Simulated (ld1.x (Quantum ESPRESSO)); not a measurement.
# Logarithmic derivatives: mendelevium, TM

| Item | Value |
| --- | --- |
| Element | mendelevium |
| Generator | ld1.x (Quantum ESPRESSO) 7.5 |
| Type | norm-conserving Troullier–Martins (Kleinman–Bylander form) |
| Functional | PBE |
| Relativity | scalar-relativistic |
| Frozen core | [Xe] 4f14 5d10 6s2 |
| Valence charge | 21 |
| Reference configuration | 5f12 6p6 6d1 7s2 7p0 |
| Partial waves | 7s (bound): rc 3.10 bohr; 6p (bound): rc 2.25 bohr; 5f (bound): rc 0.85 bohr; 6d (bound): rc 2.05 bohr |
| Local potential | the d channel |
| Core correction | none |

The phase is arctan(r·u′/u) with u = r·R(r), unwrapped; energies in Ry, scanned from -4 to 5 Ry. A pole is an energy at which the radial function vanishes at the test radius. The pseudo phase is shifted by a multiple of π to meet the all-electron one at the reference energy, and phase errors are pseudo minus all-electron; the curves can meet again beyond the range given. Levels narrower than the energy grid can be missing from the lists of poles.

```
channel  radius (bohr)  reference energy (Ry)  poles, all-electron  poles, pseudo  unbroken range about the reference energy with phases within 0.05 rad  phase error 1 Ry above the reference energy (rad)
      s           3.33                  -0.37                 0.92    -0.19, 1.00                                                             below -0.2                                             -3.125
      p           3.33                  -2.11          -2.06, 2.43    -2.06, 2.27                                                              below 0.2                                             -0.001
      d           3.33                  -0.11           0.43, 4.71     0.43, 4.58                                                              below 2.0                                             -0.001
      f           3.33                  -0.76          -0.75, 2.90    -0.75, 3.09                                                            -0.8 to 1.0                                             +0.004
```

Note: ghost state, extra bound levels that the all-electron valence spectrum of the same l lacks: s at -2.46 eV. A true bound ghost makes a file unfit for plane-wave use.

Phases in the d channel:

```tsv
E (Ry)	all-electron	pseudo
-4.00	1.418	1.418
-3.52	1.408	1.408
-3.04	1.395	1.395
-2.56	1.377	1.377
-2.08	1.354	1.354
-1.60	1.318	1.318
-1.12	1.253	1.253
-0.64	1.080	1.079
-0.16	-0.358	-0.358
0.32	-1.512	-1.513
0.80	-1.698	-1.700
1.28	-1.842	-1.845
1.76	-2.118	-2.135
2.24	-3.236	-3.328
2.72	-4.266	-4.296
3.20	-4.509	-4.523
3.68	-4.608	-4.618
4.16	-4.666	-4.675
4.64	-4.707	-4.717
```

Timing: the calculation behind this needed 10 s of wall time on one thread (processor not recorded).
